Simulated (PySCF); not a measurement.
C2H4BNO2. Atoms are numbered in the order given.

```xyz
10

B     -0.5576     0.5577     0.0000
H     -1.7324     0.8457     0.0000
N     -0.1546    -0.8082     0.0000
C      0.0140    -1.9929     0.0000
O      0.1984    -3.1504     0.0000
O      0.3953     1.5064     0.0000
C      0.1066     2.8904     0.0000
H      0.5545     3.3539    -0.8930
H      0.5545     3.3539     0.8930
H     -0.9792     3.0827     0.0000
```

Geometry optimised at B3LYP-D3(BJ)/def2-SVP. This is a generated structure with no PubChem entry under its InChIKey; it may be hypothetical. One conformer was computed; it need not be the lowest.

The numbers are results of PySCF with PBE/def2-TZVP, not measurements.

ESP charges are fitted to the potential on shells at 1.4 to 2.0 van der Waals radii. Atomic charges (e):

```json
[
 {"atom": "B1", "Löwdin": "-0.67", "IAO": "0.27", "meta-Löwdin": "0.21", "ESP fit": "0.63", "Mulliken": "0.06"},
 {"atom": "H2", "Löwdin": "0.06", "IAO": "-0.02", "meta-Löwdin": "-0.01", "ESP fit": "-0.15", "Mulliken": "-0.02"},
 {"atom": "N3", "Löwdin": "0.30", "IAO": "-0.32", "meta-Löwdin": "-0.25", "ESP fit": "-0.66", "Mulliken": "-0.02"},
 {"atom": "C4", "Löwdin": "-0.32", "IAO": "0.50", "meta-Löwdin": "0.45", "ESP fit": "0.69", "Mulliken": "0.14"},
 {"atom": "O5", "Löwdin": "0.20", "IAO": "-0.33", "meta-Löwdin": "-0.33", "ESP fit": "-0.38", "Mulliken": "-0.18"},
 {"atom": "O6", "Löwdin": "0.38", "IAO": "-0.33", "meta-Löwdin": "-0.31", "ESP fit": "-0.24", "Mulliken": "-0.18"},
 {"atom": "C7", "Löwdin": "-0.31", "IAO": "-0.21", "meta-Löwdin": "-0.13", "ESP fit": "-0.33", "Mulliken": "-0.19"},
 {"atom": "H8", "Löwdin": "0.12", "IAO": "0.16", "meta-Löwdin": "0.13", "ESP fit": "0.16", "Mulliken": "0.13"},
 {"atom": "H9", "Löwdin": "0.12", "IAO": "0.16", "meta-Löwdin": "0.13", "ESP fit": "0.16", "Mulliken": "0.13"},
 {"atom": "H10", "Löwdin": "0.12", "IAO": "0.14", "meta-Löwdin": "0.11", "ESP fit": "0.12", "Mulliken": "0.11"}
]
```

Give the Mayer and Wiberg (Löwdin basis) orders of the bonds. (An estimate is asked for; the answer gives what the named calculation found.)


| bond | Mayer | Wiberg |
|---|---|---|
| B1–H2 | 1.00 | 0.88 |
| B1–N3 | 1.14 | 1.50 |
| N3–C4 | 2.12 | 2.35 |
| C4–O5 | 2.12 | 2.83 |
| B1–O6 | 1.38 | 1.94 |
| O6–C7 | 0.94 | 1.40 |
| C7–H8 | 0.96 | 0.93 |
| C7–H9 | 0.96 | 0.93 |
| C7–H10 | 0.96 | 0.92 |
